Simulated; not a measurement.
Reactions of `FCC[SiH2]Cl`.

Gas-phase electronic energies from the program, PBE0-D4/def2-TZVP geometries. CCSD(T)/CBS is the MP2 limit (def2-TZVPP, def2-QZVPP) plus CCSD(T) − MP2 in def2-TZVPP, frozen cores. This one scheme is used for every species. Functionals use def2-TZVPP. def2 core potentials past Kr. For Ge, I, V outer-core shells are correlated without core-valence functions, which leaves a few kJ/mol of doubt a bond. Scalar relativity is left out up to krypton. One conformer a species, not always the lowest.

| reaction | r2SCAN-D4 (kJ/mol) | PBE0-D4 (kJ/mol) | PBE-D4 (kJ/mol) | CCSD(T)/CBS(def2) (kJ/mol) |
| --- | --- | --- | --- | --- |
| `FCC[SiH2]Cl` + CH₃NH₂ → `CNCF` + `C[SiH2]Cl` | -26 | -22 | -25 | -18 |
| `FCC[SiH2]Cl` + propane → `CC(C)[SiH2]Cl` + `CCF` | 1 | 0 | -1 | 0 |
| `FCC[SiH2]Cl` + `[SiH3]S` → `[SiH3]S[SiH2]Cl` + `CCF` | -74 | -74 | -74 | -72 |
| `FCC[SiH2]Cl` + `[NH2][V](=[O])([OH])[Cl]` → `N[SiH2]CCF` + `[O]=[V]([OH])([Cl])[Cl]` | -10 | -6 | -8 | -3 |
| `FCC[SiH2]Cl` + `[SH][GeH2][Cl]` → `Cl[SiH2][S][GeH2][Cl]` + `CCF` | -72 | -73 | -73 | -72 |
| `FCC[SiH2]Cl` + `O[SiH2]O` → `O[SiH2]O[SiH2]Cl` + `CCF` | -123 | -116 | -110 | -124 |
| `FCC[SiH2]Cl` + `CC(O)F` → `CC(F)OCCF` + `[SiH3]Cl` | 80 | 82 | 81 | 80 |
| `FCC[SiH2]Cl` + `BO` → `BOC[SiH2]Cl` + fluoromethane | 75 | 76 | 72 | 76 |
| `FCC[SiH2]Cl` + HI → `FCCI` + `[SiH3]Cl` | 47 | 47 | 44 | 39 |
| `FCC[SiH2]Cl` + `C[SiH2]NCO` → `C[SiH2]N[SiH2]Cl` + `OCCCF` | -83 | -80 | -75 | -89 |

Largest T1 diagnostic: 0.033, for `[NH2][V](=[O])([OH])[Cl]`, so its coupled-cluster energy is less sure.

Wall times of runs on species here (2 to 15 atoms): PBE-D4/def2-TZVPP single point (27 runs), 0.4 to 14 s each on 2 to 4 threads, plus one NVIDIA H100 GPU for 2 of the runs; PBE0-D4/def2-TZVP vibrational analysis (19 runs), 3.6 s to 4.1 min each on 2 to 4 threads. They ran on various AMD EPYC, Arm Neoverse and Intel Xeon processors (where recorded). Some hosts and some GPUs were shared with other jobs. The program was a development build.
